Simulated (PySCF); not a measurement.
Identify the unknown among the candidates.

All candidates are C6H8N2OSi.

| technique | computed result |
| --- | --- |
| UV, first state | lowest singlet excitation: 5.09 eV (243 nm, f = 0.281) [TDDFT PBE0/def2-SVPD] |
| 1H NMR | chemical shifts (computed TMS as zero) by class: 7.00 (1 H), 5.06 (3 H), 3.89 (1 H), 3.76 (3 H) ppm [GIAO PBE0/pcSseg-1] |
| Rotational structure | rotational constants A, B, C: 1.939, 0.789, 0.567 GHz [PBE0-D3(BJ)/def2-SVP] |
| 13C NMR | chemical shifts (computed TMS as zero) by class: 154.2 (1 C), 125.6 (1 C), 116.3 (1 C), 98.9 (1 C), 74.2 (1 C), 39.5 (1 C) ppm [GIAO PBE0/pcSseg-1] |
| Triplet | lowest triplet excitation (Tamm–Dancoff): 3.50 eV [TDA PBE0/def2-SVPD] |
| Dipole | 0.82 D [PBE0/def2-SVPD] |

Gas-phase values; electronic properties from PySCF, density fitting. Levels stand in brackets. The structure is a single PBE0-D3(BJ)/def2-SVP conformer in the gas phase; no vibrational or solvent corrections. NMR classes are plain means over equivalent atoms (diastereotopic ones count apart unless rotation or inversion swaps them), as if these changed places fast.

Problem. Which candidate is it?
A. `C#C[Si@H](OC)n1ccnc1`
B. `C#Cc1c(O[SiH3])cnn1C`
C. `C#C[SiH2]n1cncc1OC`
D. `N#CC1(C#N)COCC[SiH2]1`
E. `C#Cc1cn([SiH2]OC)cn1`

Solution. B. It is `C#Cc1c(O[SiH3])cnn1C`. Numbering: `[CH:1]#[C:2][c:3]1[c:4]([O:5][SiH3:6])[cH:7][n:8][n:9]1[CH3:10]`. Its formula, C6H8N2OSi, gives 5 degrees of unsaturation: 1 ring and 4 π bonds in the structure found (Kekulé form). 6 carbons fall into 6 classes; from least to most shielded: aromatic carbon bearing oxygen [C4] (154.2 ppm), aromatic CH next to a ring nitrogen [C7] (125.6 ppm), substituted aromatic carbon [C3] (116.3 ppm), terminal alkyne carbon [C1] (98.9 ppm), alkyne carbon [C2] (74.2 ppm), N-methyl carbon [C10] (39.5 ppm). Hydrogen classes from least to most shielded: 1 H on an aromatic CH next to a ring nitrogen, C7 (7.00 ppm), 3 H on an oxygen-bound silicon, Si6 (5.06 ppm), 1 H on a terminal alkyne carbon, C1 (3.89 ppm), 3 H on an N-methyl carbon, C10 (3.76 ppm). S1 is mainly HOMO→LUMO (weight 0.91); the largest Löwdin shares of the orbital it empties are 0.17 on the aromatic carbon bearing oxygen, 0.16 on the substituted aromatic carbon, 0.15 on the silyl ether oxygen and 0.14 on the terminal alkyne carbon, of the orbital it fills 0.18 on the terminal alkyne carbon, 0.17 on the pyridine-type nitrogen, 0.14 on the alkyne carbon and 0.14 on the pyrrole-type nitrogen. By its constants the optimised geometry is an asymmetric top.

The others, at the same levels:
- `C#C[Si@H](OC)n1ccnc1` fails: its computed 13C shifts are 142.9 (1 C), 138.2 (1 C), 123.8 (1 C), 105.7 (1 C), 82.9 (1 C), 52.4 (1 C) ppm, 1H shifts are 7.36 (1 H), 7.33 (1 H), 7.16 (1 H), 5.06 (1 H), 3.84 (3 H), 2.56 (1 H) ppm and lowest triplet excitation (Tamm–Dancoff) is 4.17 eV (against 3.50 eV).
- `C#C[SiH2]n1cncc1OC` fails: its computed 13C shifts are 157.4 (1 C), 134.6 (1 C), 108.5 (1 C), 107.7 (1 C), 81.5 (1 C), 56.3 (1 C) ppm, 1H shifts are 7.16 (1 H), 6.31 (1 H), 5.10 (2 H), 3.74 (3 H), 2.61 (1 H) ppm and lowest singlet excitation is 4.50 eV (276 nm, f = 0.000) (against 5.09 eV).
- `C#Cc1cn([SiH2]OC)cn1` fails: its computed 13C shifts are 142.2 (1 C), 133.3 (1 C), 127.3 (1 C), 85.8 (1 C), 80.9 (1 C), 52.7 (1 C) ppm, 1H shifts are 7.47 (1 H), 7.07 (1 H), 5.42 (2 H), 3.86 (3 H), 3.05 (1 H) ppm and rotational constant A is 4.992 GHz (against 1.939 GHz).
- `N#CC1(C#N)COCC[SiH2]1` fails: it has 5 carbon classes against 6; its computed 13C shifts are 119.5 (2 C), 73.5 (1 C), 69.1 (1 C), 15.1 (1 C), 7.5 (1 C) ppm, 1H shifts are 4.54 (2 H), 3.87 (2 H), 3.83 (2 H), 1.04 (2 H) ppm and lowest singlet excitation is 6.55 eV (189 nm, f = 0.005) (against 5.09 eV).

Each candidate is one conformer, not necessarily the lowest. Dipoles, sizes and rotational constants follow the conformer. The torsions of the flexible species, by atom-mapped SMILES:
- `[CH:1]#[C:2][c:3]1[c:4]([O:5][SiH3:6])[cH:7][n:8][n:9]1[CH3:10]`: C3–C4–O5–Si6 -177°
- `[CH:1]#[C:2][Si@H:3]([O:4][CH3:5])[n:6]1[cH:7][cH:8][n:9][cH:10]1`: C2–Si3–O4–C5 35°, C2–Si3–N6–C7 50°
- `[CH:1]#[C:2][SiH2:3][n:4]1[cH:5][n:6][cH:7][c:8]1[O:9][CH3:10]`: C2–Si3–N4–C5 0°, C7–C8–O9–C10 1°
- `[CH:1]#[C:2][c:3]1[cH:4][n:5]([SiH2:6][O:7][CH3:8])[cH:9][n:10]1`: C4–N5–Si6–O7 178°, N5–Si6–O7–C8 178°

The conformers of `N#CC1(C#N)COCC[SiH2]1` aren't listed.

Wall time of the runs with 18 atoms in the input: PBE0/pcSseg-1 NMR shielding (5 runs), 69 to 95 s each; PBE0-D3(BJ)/def2-SVP geometry optimisation (2 runs), 3.5 to 3.7 min each; TDDFT PBE0/def2-SVPD (4 runs), 3.6 to 15 min each. They ran on one thread of Arm Neoverse N1 or Intel Xeon at 2.7 GHz. Each time covers all that its run computed. The hosts were shared with other jobs, which can slow a run.
